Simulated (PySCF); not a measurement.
Here is a job for PySCF.
```python
from pyscf import gto, scf, mp

mol = gto.Mole()
mol.atom = '''
    S    -0.000000   -0.000000   -0.585537
    F     0.000000    0.000000    1.040954
'''
mol.basis = '6-311g**'
mol.charge = 0
mol.spin = 1
mol.verbose = 4
mol.build()

mf = scf.UHF(mol)
mf.kernel()

pt = mp.MP2(mf)
pt.kernel()
print('E(MP2) = %.10f' % pt.e_tot)
```

**Question.** What is the computed MP2 correlation energy (PySCF with MP2/6-311G**)?

**Answer.** -0.4499 Eh

**Question.** Give the SCF-reference <S^2> at the level MP2/6-311G**.

**Answer.** 0.760

**Question.** What SCF-reference dipole moment does MP2/6-311G** give?

**Answer.** 1.75 D

**Question.** What SCF-reference HOMO energy does MP2/6-311G** give?

**Answer.** -10.60 eV

These values belong to the state on which the SCF converged, which isn't shown to be the lowest.
